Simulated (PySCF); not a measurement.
**How a change of structure moves an absorption spectrum**

Level of theory: TDDFT wB97X-D/def2-SVPD, vertical, gas phase, core orbitals frozen in the response in PySCF 2.14.0, density-fitted response routines. Geometries: GFN2-xTB; one conformer of each isolated species. Triplets are in the Tamm–Dancoff approximation.

Parent: `CC(=O)c1cnn[nH]1`, with lowest singlet excitation energy 4.13 eV, S1–T1 gap 0.47 eV, HOMO–LUMO gap 9.52 eV, mean static polarisability 69.1 au, lowest triplet energy 3.66 eV, LUMO energy -0.42 eV. Its spectrum: 4.13 eV (f 0.000); 5.03 eV (f 0.002); 5.66 eV (f 0.293); 6.40 eV (f 0.018); 6.55 eV (f 0.010).

Shifts from the parent:

```
                   change            SMILES  Δ S1 (eV)  Δ S1−T1 (eV)  Δ gap (eV)  Δ α (au)  Δ T1 (eV)  Δ LUMO (eV)
      COCH3 replaced by H        c1c[nH]nn1      +1.67         +0.52       +1.76     -27.6      +1.15        +2.06
   COCH3 replaced by SiH3  [SiH3]c1cnn[nH]1      +1.54         +0.64       +1.22      -0.6      +0.90        +1.59
    COCH3 replaced by CH3       Cc1cnn[nH]1      +1.63         +0.62       +1.46     -15.2      +1.00        +2.17
  COCH3 replaced by vinyl     C=Cc1cnn[nH]1      +1.22         +1.51       -0.36      -0.2      -0.29        +0.79
    COCH3 replaced by iPr   CC(C)c1cnn[nH]1      +1.72         +0.66       +1.53      +8.0      +1.06        +2.36
   COCH3 replaced by OCH3      COc1cnn[nH]1      +1.72         +0.76       +1.30     -10.5      +0.96        +2.39
      COCH3 replaced by F       Fc1cnn[nH]1      +1.65         +0.54       +1.74     -27.1      +1.11        +1.95
COCH3 replaced by ethynyl     C#Cc1cnn[nH]1      +1.11         +0.91       +0.15      -2.7      +0.20        +0.89
```

(1) Predict the same shifts for this change: COCH3 replaced by Cl (`Clc1cnn[nH]1`).

Results:

(1) Δ lowest singlet excitation energy +1.55 eV, Δ S1–T1 gap +0.63 eV, Δ HOMO–LUMO gap +1.29 eV, Δ mean static polarisability -13.8 au, Δ lowest triplet energy +0.92 eV, Δ LUMO energy +1.65 eV. Spectrum: 5.68 eV (f 0.007); 6.60 eV (f 0.199); 6.77 eV (f 0.000); 7.11 eV (f 0.005); 7.34 eV (f 0.021). All changes raise S1, and it rises most with COCH3 replaced by iPr and COCH3 replaced by OCH3 (+1.72 eV). S1 is simply the lowest singlet of each species and needn't be the same kind of state throughout. Over these 9 changes the shifts of S1 and of the HOMO–LUMO gap correlate with r = 0.91.

Time and hardware: 10 timed runs behind this (TDDFT wB97X-D/def2-SVPD; inputs of 8 to 17 atoms) took 9.4 s to 2.3 min of wall time each (median 31 s), on one thread of Arm Neoverse V1 or Arm Neoverse V2 (where recorded). Some hosts were shared, so the times are rough.
